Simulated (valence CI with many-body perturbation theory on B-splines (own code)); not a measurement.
Results of a calculation; reference values are marked as such.
## Ladder of approximations for Ts103+

Method: relativistic CI+MBPT: four valence electrons over a frozen Dirac-Fock core [Ne], radial functions for each j: 11 s, 11 p, 9 d, 7 f, 5 g, 2 h, 1 i, with the one-electron correlation potential Σ1, the two-electron term Σ2, the three-electron term Σ3, Breit, model QED; selected CI, second order for the rest (own B-spline code, finite nucleus).

No measured spectrum was set against this ion. As an estimate, large intervals hold to a few tenths of a per cent, small ones and those within an open d or f shell to about a per cent. The start configuration was taken from a lighter ion of the sequence.

Each rung adds one term. CI alone is the Dirac-Coulomb CI over the frozen core; QED comes last and gives the full result, which names the levels. Energies are above (3s^2 3p1/2^2) J=0 on the same rung, in Ry.

Levels are named by their leading jj configuration (3d3/2^4 stands for four electrons in 3d with j = 3/2), which in mixed levels can hold well under half, so a name can repeat and another be missing. Letters in brackets count levels of one name in rising energy.

```
                     Level  CI alone
    (3s^2 3p1/2 3p3/2) J=1    287.41
    (3s^2 3p1/2 3p3/2) J=2    288.51
    (3s 3p1/2^2 3p3/2) J=2    311.43
    (3s 3p1/2^2 3p3/2) J=1    314.55
    (3s^2 3p1/2 3d3/2) J=2    317.13
    (3s^2 3p1/2 3d3/2) J=1    324.00
    (3s 3p1/2^2 3d3/2) J=1    341.53
    (3s 3p1/2^2 3d3/2) J=2    342.80
    (3s^2 3p1/2 3d5/2) J=2    369.30
    (3s^2 3p1/2 3d5/2) J=3    369.98
    (3s 3p1/2^2 3d5/2) J=3    393.45
    (3s 3p1/2^2 3d5/2) J=2    395.45
        (3s^2 3p3/2^2) J=2    577.35
        (3s^2 3p3/2^2) J=0    579.84
(3s 3p1/2 3p3/2^2) J=2 [a]    597.19
    (3s 3p1/2 3p3/2^2) J=3    600.15
```

Q: What do these energies become with core correlation, Breit and QED?

A: (3s^2 3p1/2 3p3/2) J=1 284.18 (-3.237); (3s^2 3p1/2 3p3/2) J=2 285.10 (-3.412); (3s 3p1/2^2 3p3/2) J=2 308.47 (-2.958); (3s 3p1/2^2 3p3/2) J=1 311.53 (-3.022); (3s^2 3p1/2 3d3/2) J=2 313.08 (-4.052); (3s^2 3p1/2 3d3/2) J=1 320.25 (-3.756); (3s 3p1/2^2 3d3/2) J=1 338.17 (-3.356); (3s 3p1/2^2 3d3/2) J=2 339.28 (-3.518); (3s^2 3p1/2 3d5/2) J=2 364.73 (-4.572); (3s^2 3p1/2 3d5/2) J=3 365.14 (-4.843); (3s 3p1/2^2 3d5/2) J=3 389.11 (-4.332); (3s 3p1/2^2 3d5/2) J=2 391.27 (-4.184); (3s^2 3p3/2^2) J=2 570.92 (-6.427); (3s^2 3p3/2^2) J=0 573.62 (-6.224); (3s 3p1/2 3p3/2^2) J=2 [a] 591.11 (-6.076); (3s 3p1/2 3p3/2^2) J=3 593.69 (-6.453).

Q: How does the ionisation energy move along the ladder, and which term matters most?

A: CI alone 22026, + Σ1 22028, + Σ2 22029, + Σ3 22028, + Breit 21960, + QED 21952 eV. The largest step is Breit, -68 eV.

Time and hardware: the calculation behind this needed 3.1 min (wall time) on one thread of Arm Neoverse V2. The host was shared, so the time is rough.
